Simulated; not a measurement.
Results of a calculation; reference values are marked as such.
Zn V, 26 electrons, occupied as [Ar] 3d8 (the NIST ground configuration).

Code: a radial shooting solver on a logarithmic mesh with Libxc functionals. Model: scalar-relativistic Kohn-Sham, PBE, spin-unpolarised, spherical densities, finite nucleus; Fermi nuclear charge, rms radius 3.9283 fm.

Energy parts (Ry):
part                       energy
total                 -3582.41522
kinetic                3639.80023
electron-nucleus      -8506.61729
Hartree                1423.51374
exchange-correlation   -139.11188

Orbitals (lengths in bohr, moments of r in powers of bohr; <r^-3> diverges for s and p1/2):
orbital  occ.  eigenvalue (Ry)  <r^-3>
1s          2        -705.0854       -
2s          2        -90.15086       -
2p          6        -78.80575   794.5
3s          2        -14.31618       -
3p          6        -10.91509   106.9
3d          8         -5.39104   11.27
4s          0         -3.64179       -
4p          0         -2.88453   12.93

The highest occupied level is 3d at -73.349 eV. The electron density at the nucleus is 2.533e+04 e/bohr^3 (large components only). The density falls to 0.001 e/bohr^3 at r = 2.41 bohr. Summed over all electrons, <r^2> = 10.87 bohr^2, which gives a Langevin (diamagnetic) susceptibility term of -8.61 x 10^-6 cm^3/mol.

Run on one thread of a shared host, so times are rough (Arm Neoverse V1): 0.08 s of CPU time, 0.08 s wall, 15 iterations on 2189 mesh points.
